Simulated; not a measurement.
Task: Ionisation ladder of berkelium, from Bk66+ to Bk87+. Each ion is in the ground configuration listed by NIST, and IE = E(next ion) - E(this ion). Calculated with a radial shooting solver on a logarithmic mesh with Libxc functionals: scalar-relativistic Kohn-Sham, PBE, spin-polarised, spherical densities, finite nucleus; open shells are filled with parallel spins first (spin-orbit coupling, left out, can overturn this in heavy ions); Fermi nuclear charge, rms radius 5.82 fm (estimated from 0.836 A^(1/3) + 0.57 fm).

| species | configuration | IE, Delta-SCF (eV) | -e(HOMO) (eV) | HOMO | <r> HOMO (bohr) |
|---|---|---|---|---|---|
| Bk66+ | [Ar] 3d10 4s2 4p1 | 4727.6 | 4691.6 | 4p up | 0.277 |
| Bk67+ | [Ar] 3d10 4s2 | 5298.7 | 5260.5 | 4s | 0.264 |
| Bk68+ | [Ar] 3d10 4s1 | 5390.7 | 5352.1 | 4s up | 0.263 |
| Bk69+ | [Ar] 3d10 | 8601.3 | 8516.9 | 3d | 0.125 |
| Bk70+ | [Ar] 3d9 | 8782.5 | 8697.7 | 3d down | 0.124 |
| Bk71+ | [Ar] 3d8 | 8964.6 | 8879.4 | 3d down | 0.124 |
| Bk72+ | [Ar] 3d7 | 9147.3 | 9061.9 | 3d down | 0.123 |
| Bk73+ | [Ar] 3d6 | 9330.4 | 9244.8 | 3d down | 0.122 |
| Bk74+ | [Ar] 3d5 | ? | 9477.9 | 3d up | 0.121 |
| Bk75+ | [Ar] 3d4 | 9756.0 | 9666.9 | 3d up | 0.121 |
| Bk76+ | [Ar] 3d3 | 9946.2 | 9856.8 | 3d up | 0.120 |
| Bk77+ | [Ar] 3d2 | ? | 10047.4 | 3d up | 0.120 |
| Bk78+ | [Ar] 3d1 | 10328.2 | 10238.4 | 3d up | 0.119 |
| Bk79+ | [Ar] | ? | 11298.3 | 3p | 0.132 |
| Bk80+ | [Ne] 3s2 3p5 | 11543.9 | 11468.1 | 3p down | 0.132 |
| Bk81+ | [Ne] 3s2 3p4 | 11710.3 | 11635.9 | 3p down | 0.131 |
| Bk82+ | [Ne] 3s2 3p3 | 11930.0 | 11851.0 | 3p up | 0.131 |
| Bk83+ | [Ne] 3s2 3p2 | 12102.4 | 12023.8 | 3p up | 0.130 |
| Bk84+ | [Ne] 3s2 3p1 | 12271.7 | 12194.4 | 3p up | 0.130 |
| Bk85+ | [Ne] 3s2 | 13771.6 | 13695.3 | 3s | 0.127 |
| Bk86+ | [Ne] 3s1 | ? | 13887.2 | 3s up | 0.127 |
| Bk87+ | [Ne] | 29673 | 29461 | 2p | 0.0491 |

Estimate the withheld Delta-SCF values.

Result: Bk74+: 9566.5 eV (NIST 9420); Bk77+: 10137.1 eV (NIST 10280); Bk79+: 11374.6 eV (NIST 11020); Bk86+: 13964.7 eV (NIST 13910).

Run times: 23 timed runs behind this took 0.07 to 0.16 s of wall time each (median 0.12 s), on one thread (processor not recorded).
